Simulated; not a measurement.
The numbers below are computed, except where a source is named.
All-electron atom: the phosphorus ion P2+ in [Ne] 3s2 3p1 (the NIST ground configuration). Code: a radial shooting solver on a logarithmic mesh with Libxc functionals. Model: non-relativistic Kohn-Sham, LDA (Slater exchange, Perdew-Wang correlation), spin-polarised, spherical densities, point nucleus; open shells are filled with parallel spins first.

Radial electron density D(r) = 4 pi r^2 rho(r):

r (bohr),D(r) (e/bohr),spin D(r)
0.01259,2.971,-0.0000819
0.01419,3.600,-0.0000905
0.016,4.336,-0.0000952
0.01804,5.186,-0.0000919
0.02034,6.156,-0.0000745
0.02293,7.243,-0.0000331
0.02586,8.440,0.0000470
0.02916,9.728,0.000188
0.03314,11.17,0.000442
0.03736,12.53,0.000828
0.04212,13.84,0.00143
0.0475,15.02,0.00233
0.05355,16.00,0.00366
0.06038,16.69,0.00560
0.06808,17.01,0.00834
0.07676,16.92,0.0122
0.08654,16.41,0.0173
0.09758,15.52,0.0242
0.11,14.37,0.0330
0.124,13.11,0.0440
0.1399,11.97,0.0573
0.159,11.12,0.0735
0.1792,10.83,0.0899
0.2021,11.13,0.106
0.2278,11.98,0.120
0.2569,13.18,0.130
0.2896,14.46,0.132
0.3266,15.47,0.125
0.3682,15.89,0.108
0.4151,15.52,0.0815
0.4681,14.31,0.0496
0.5278,12.37,0.0192
0.595,10.01,-0.000581
0.6709,7.570,0.000209
0.7625,5.278,0.0333
0.8597,3.671,0.0990
0.9694,2.672,0.196
1.093,2.202,0.313
1.232,2.079,0.434
1.389,2.087,0.534
1.567,2.051,0.591
1.766,1.878,0.591
1.991,1.565,0.533
2.245,1.172,0.433
2.532,0.7818,0.314
2.854,0.4609,0.202
3.244,0.2264,0.109
3.658,0.1001,0.0531
4.124,0.03783,0.0221
4.65,0.01205,0.00773
5.243,0.003189,0.00224
5.911,0.0006882,0.000524
6.665,0.0001186,0.0000971

D(r) has 3 maxima, at r = 0.0703, 0.371, 1.41 bohr, and minima at 0.179, 1.26 bohr, inside which lie 2.19, 10.52 electrons.

Timing: the calculation behind this took 0.13 s of wall time on one thread of Arm Neoverse N1. The host was shared with other jobs.
